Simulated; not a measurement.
Results of a calculation; reference values are marked as such.
Species: the francium ion Fr4+. Configuration: [Hg] 6p3. Level of theory: non-relativistic Kohn-Sham, RPBE, spin-polarised, spherical densities, point nucleus; open shells are filled with parallel spins first (spin-orbit coupling, left out, can overturn this in heavy ions); relativity is left out, which matters for an element this heavy (a radial shooting solver on a logarithmic mesh with Libxc functionals).

Radial electron density D(r) = 4 pi r^2 rho(r):

```
   r/bohr * D(r) (the largest magnitude, 159, reaches the edge; | marks zero)
0.0005778 |*
0.0007768 |*
 0.001044 | *
 0.001404 |  *
 0.001888 |    *
 0.002538 |        *
 0.003412 |            *
 0.004588 |                   *
 0.006168 |                          *
 0.008293 |                                 *
  0.01115 |                                     *
  0.01511 |                                      *
  0.02032 |                                   *
  0.02731 |                                     *
  0.03672 |                                             *
  0.04937 |                                                      *
  0.06638 |                                                   *
  0.08925 |                                              *
     0.12 |                                                   *
   0.1613 |                                                *
   0.2169 |                                  *
   0.2916 |                                   *
   0.3921 |                                 *
   0.5271 |                *
   0.7087 |          *
   0.9528 |        *
    1.281 |   *
    1.722 | *
    2.316 |*
    3.113 *
    4.186 *
    5.628 *
```

D(r) has 4 maxima, at r = 0.0130, 0.0535, 0.135, 0.331 bohr, and minima at 0.0224, 0.0900, 0.241 bohr, inside which lie 1.92, 11.45, 30.76 electrons.

The calculation behind this took 0.33 s of wall time on one thread (processor not recorded).
